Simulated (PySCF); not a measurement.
PySCF was given this input:
```python
from pyscf import gto, scf, dft

mol = gto.M(
    atom='''
C    -0.133525    1.762361    0.404371
Si   -0.042965    0.087188   -0.371673
C    -1.452817   -1.006719    0.294462
C     1.646979   -0.704550    0.005935
H    -1.062586    2.216666    0.701028
H     0.736105    2.370820    0.580476
H    -0.191120    0.181384   -1.841249
H    -1.444976   -1.987821   -0.170929
H    -2.419543   -0.556183    0.092633
H    -1.375102   -1.151291    1.368154
H     2.456588   -0.078594   -0.356052
H     1.744663   -1.674799   -0.471899
H     1.793658   -0.847364    1.072658
''',
    basis='sto-3g',
    charge=0,
    spin=1,
    verbose=3,
)

mf = dft.UKS(mol)
mf.xc = 'pw91,pw91'
mf.kernel()
```

Task: What does this run give for the total energy, Mulliken (on the basis functions themselves) charges in atom order, <S^2>, dipole moment, HOMO energy, nuclear repulsion energy?

Result: 
```yaml
total_energy: -404.3142 Eh
Mulliken (on the basis functions themselves) charges in atom order: C1 -0.32, Si2 0.68, C3 -0.41, C4 -0.41, H5 0.06, H6 0.07, H7 -0.12, H8 0.08, H9 0.08, H10 0.08, H11 0.08, H12 0.08, H13 0.08
"<S^2>": 0.754
dipole_moment: 0.07 D
HOMO energy: -2.67 eV
nuclear_repulsion_energy: 165.0974 Eh
```

These values belong to the state on which the SCF converged, which isn't shown to be the lowest.
